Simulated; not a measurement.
Starting geometry of a relaxation: C4H9N, drawn as C[C]N(C)C.

```xyz
14

C      2.1037    -0.0024     0.3903
C     -0.9793    -1.1981    -0.1886
C     -1.1938     1.1974    -0.1564
N     -0.3329     0.0626     0.1958
C      0.9215     0.1875    -0.5443
H      2.0830     0.7692     1.1883
H      3.0448     0.0996    -0.1878
H      2.0680    -1.0131     0.8484
H     -0.3289    -2.0572     0.0852
H     -1.9363    -1.3194     0.3633
H     -1.1841    -1.2347    -1.2828
H     -1.4065     1.2250    -1.2494
H     -2.1549     1.1330     0.3980
H     -0.7043     2.1506     0.1401
```
Charge 0, spin multiplicity 1.

Q: Describe the outcome of relaxing it with PBE0-D3(BJ)/def2-TZVP, restricted as run.

A: After 29 energy evaluations the energy has fallen by 2.09 eV and the intended bonds are there. The end point (Cs): minimum.

Final geometry:
```xyz
14

C      1.9962    -0.1936     0.4637
C     -0.7487    -1.0806    -0.1349
C     -1.3589     1.2456    -0.3530
N     -0.2837     0.3064    -0.0748
C      0.9050     0.7774     0.1815
H      2.4179     0.0686     1.4392
H      2.8022     0.0110    -0.2483
H      1.7938    -1.2741     0.4543
H      0.0561    -1.7762     0.0769
H     -1.5501    -1.2318     0.5928
H     -1.1488    -1.2919    -1.1299
H     -1.7705     1.0658    -1.3512
H     -2.1658     1.1253     0.3767
H     -0.9447     2.2481    -0.2928
```

Another start of this set ends 2.02 eV lower at this level (CC(C)=CN; C1). Bonds are judged by distance (1.2 times the sum of covalent radii, 1.32 for bridging hydrogen, 1.5 where pieces are held stiffly; atoms across a flat four-ring of two O, N, S or halogen bridges, and doubly bridged s-block atoms, are not joined).
